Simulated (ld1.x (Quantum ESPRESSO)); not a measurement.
## An odd input for ld1.x (Quantum ESPRESSO) 7.5 (tantalum)

Command:

```bash
ld1.x < Ta.in > Ta.out
```

Input:

```
&input
   title='Ta', zed=73., rel=2, dft='PBE', iswitch=3,
   config='[Xe] 4f14 5d3 6s0 6p0', rel_dist='average',
   nld=5, rlderiv=4.25, eminld=-3.0, emaxld=5.0, deld=0.02
 /
 &inputp
   pseudotype=3, lpaw=.true., tm=.true., lloc=-1, rcloc=2.75,
   nlcc=.true., new_core_ps=.true.,
   which_augfun='PSQ', rmatch_augfun_nc=.true.,
   file_pseudopw='Ta.UPF', file_wfcaegen='ae.wfc', file_wfcncgen='nc.wfc', file_beta='beta', file_chi='chi', file_wfcusgen='us.wfc'
 /
6
6S  1  0   0.00   0.00  2.25  2.85  0.0
6S  1  0   0.00  -0.35  2.25  2.85  0.0
6P  2  1   0.00   0.00  3.20  3.90  0.0
8P  2  1   0.00  -0.30  3.20  3.90  0.0
5D  3  2   3.00   0.00  1.60  1.95  0.0
5D  3  2   0.00   0.65  1.60  1.95  0.0
 &test
   configts(1)='5d3 6s0 6p0'
 /
```

This is an input that runs to its end, with one change: label 6P replaced by a shell that config does not hold. The unchanged file is no sound one. The ghost test of this file was not conclusive.

**Question.** How does the run end?

**Answer.** The program refuses the input: "ld1_setup: no all electron for this ps".

```
Program LD1 v.7.5

 %%%%%%%%%%%%%%%%%%%%%%%%%%%%%%%%%%%%%%%%%%%%%%%%%%%%%%%%%%%%%%%%%%%%%%%%%%%%%%
     Error in routine ld1_setup (5):
     no all electron for this ps
 %%%%%%%%%%%%%%%%%%%%%%%%%%%%%%%%%%%%%%%%%%%%%%%%%%%%%%%%%%%%%%%%%%%%%%%%%%%%%%

     stopping ...
```
